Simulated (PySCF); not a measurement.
Correlation energy of Ta³⁺ (tantalum, charge +3)

[Xe] 4f14 5d2, high-spin 3F determinant. All numbers are calculated (PySCF 2.14, scalar relativity by spin-free X2C-1e, in ANO-RCC-VTZP). Frozen: [Xe] 4f14; 2 electrons correlated.

With two correlated electrons CCSD is exact within the correlated space (frozen core and kept virtual orbitals).

| level | correlation energy (mhartree) |
| --- | --- |
| CCSD | -3.75 |

Diagnostics: T1 = 0.00059, D1 = 0.0008, largest double amplitude 0.015.

Spin-orbit coupling, absent here, splits the open shell strongly.

Cost of the coupled-cluster step: about 9 core-seconds, for 2 correlated electrons.
